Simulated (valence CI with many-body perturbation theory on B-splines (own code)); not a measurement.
The numbers below are computed, except where a source is named.
**Md52+: what each term of the Hamiltonian does**

Method: configuration interaction combined with many-body perturbation theory (CI+MBPT): three valence electrons over a frozen Dirac-Fock core [Kr] 4d10, a basis of 8 s, 8 p, 9 d, 9 f, 6 g, 3 h, 2 i functions for each j, with the one-electron correlation potential Σ1, the two-electron term Σ2, the three-electron term Σ3, Breit, model QED; selected CI, second order for the rest, scaled by the run's own slope (own B-spline code, finite nucleus).

No measured spectrum was set against this ion. As an estimate, large intervals hold to a few tenths of a per cent, small ones and those within an open d or f shell to about a per cent. Core correlation moves these levels by up to 8400 cm⁻¹, and in measured spectra 5 to 20 % of such shifts remained as error; rates that hang on mixing are uncertain with them. Only levels of the ground parity were solved; by the run's estimate the other parity begins above the list, which can be wrong where configurations are misplaced.

Each rung adds one term. CI alone is the Dirac-Coulomb CI over the frozen core; QED comes last and gives the full result, which names the levels. Energies are above (4f5/2^3) J=9/2 on the same rung, in eV.

Levels are named by their leading jj configuration (3d3/2^4 stands for four electrons in 3d with j = 3/2), which in mixed levels can hold well under half, so a name can repeat and another be missing. Letters in brackets count levels of one name in rising energy.

```
                     Level  CI alone       Σ1       Σ2       Σ3    Breit      QED    Full
           (4f5/2^3) J=3/2     8.569  +0.0111  -0.5979  +0.0807  +0.4056  +0.0010   8.469
           (4f5/2^3) J=5/2    14.126  +0.0218  -0.6587  +0.0371  +0.4280  +0.0039  13.958
(4f5/2^2 4f7/2) J=11/2 [a]    23.301  +0.1763  +0.2650  +0.0173  -0.8188  +0.0894  23.030
 (4f5/2^2 4f7/2) J=9/2 [a]    27.797  +0.1791  +0.0844  -0.0251  -0.6964  +0.0881  27.427
    (4f5/2^2 4f7/2) J=13/2    31.286  +0.1925  +0.0725  +0.0198  -1.2193  +0.0936  30.445
 (4f5/2^2 4f7/2) J=5/2 [a]    30.979  +0.1856  -0.2314  +0.0256  -0.3800  +0.0899  30.668
 (4f5/2^2 4f7/2) J=3/2 [a]    31.100  +0.1861  -0.2328  +0.1424  -0.3025  +0.0900  30.983
 (4f5/2^2 4f7/2) J=7/2 [a]    31.528  +0.1864  -0.0865  -0.0296  -0.5923  +0.0900  31.096
    (4f5/2^2 4f7/2) J=15/2    35.730  +0.1968  -0.1559  +0.0241  -1.4729  +0.0933  34.415
 (4f5/2^2 4f7/2) J=7/2 [b]    35.421  +0.1955  -0.3951  +0.0280  -0.3733  +0.0928  34.968
     (4f5/2^2 4f7/2) J=1/2    38.001  +0.1948  -0.6334  +0.1468  -0.3315  +0.0903  37.468
 (4f5/2^2 4f7/2) J=5/2 [b]    37.993  +0.1918  -0.6520  +0.0892  -0.2240  +0.0889  37.487
 (4f5/2^2 4f7/2) J=3/2 [b]    38.142  +0.1932  -0.6438  +0.1122  -0.2928  +0.0898  37.601
(4f5/2^2 4f7/2) J=11/2 [b]    38.872  +0.1974  -0.4937  +0.1115  -0.9420  +0.0917  37.837
 (4f5/2^2 4f7/2) J=9/2 [b]    41.988  +0.2132  -0.6596  +0.0326  -0.7954  +0.0983  40.877
(4f5/2 4f7/2^2) J=13/2 [a]    50.286  +0.3506  +0.3998  +0.0177  -1.6475  +0.1755  49.582
 (4f5/2^2 4f7/2) J=7/2 [c]    54.134  +0.2697  -0.8314  +0.0708  -0.5517  +0.1193  53.211
 (4f5/2 4f7/2^2) J=9/2 [a]    54.626  +0.3599  +0.1928  -0.0314  -1.3729  +0.1780  53.952
    (4f5/2 4f7/2^2) J=15/2    56.298  +0.3666  +0.1844  +0.0341  -2.0402  +0.1810  55.024
```

The middle columns are the shifts that each term adds.

(1) How does the ionisation energy move along the ladder, and which term matters most?

Answers

(1) CI alone 2911.0, + Σ1 2915.0, + Σ2 2922.7, + Σ3 2922.8, + Breit 2921.5, + QED 2921.7 eV. The largest step is Σ2, 7.7 eV. NIST lists 2860 ± 150 eV (theoretical).

The run behind this took 76 s of wall time on one thread of Intel Xeon at 2.3 GHz. The host was shared, so the time is rough.
